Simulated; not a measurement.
Species: Fm. Configuration: [Rn] 5f12 7s2 (the NIST ground configuration). Calculated with a radial shooting solver on a logarithmic mesh with Libxc functionals: non-relativistic Kohn-Sham, PBE, spin-polarised, spherical densities, point nucleus; open shells are filled with parallel spins first (spin-orbit coupling, left out, can overturn this in heavy ions); relativity is left out, which matters for an element this heavy.

Unscreened Slater integrals over Kohn-Sham orbitals (eV). They are taken over the spin-up orbitals.

\begin{tabular}{lr}
integral & value \\ \hline
F0(7s,7s) & 5.3325 \\
F0(7s,5f) & 6.9086 \\
G3(7s,5f) & 0.19697 \\
F0(7s,6p) & 6.6923 \\
G1(7s,6p) & 0.38264 \\
F0(5f,5f) & 24.310 \\
F2(5f,5f) & 12.080 \\
F4(5f,5f) & 7.9043 \\
F6(5f,5f) & 5.8124 \\
F0(5f,6p) & 16.799 \\
F2(5f,6p) & 6.5484 \\
G2(5f,6p) & 3.5140 \\
G4(5f,6p) & 2.6802 \\
F0(6p,6p) & 14.230 \\
F2(6p,6p) & 7.7620 \\
\end{tabular}

Derived for the open shells (J is the average intra-shell exchange parameter used in DFT+U). 5f: F4/F2 = 0.654, F6/F2 = 0.481, J = (286 F2 + 195 F4 + 250 F6)/6435 = 1.002 eV.

The run behind this took 0.26 s on one thread (processor not recorded).
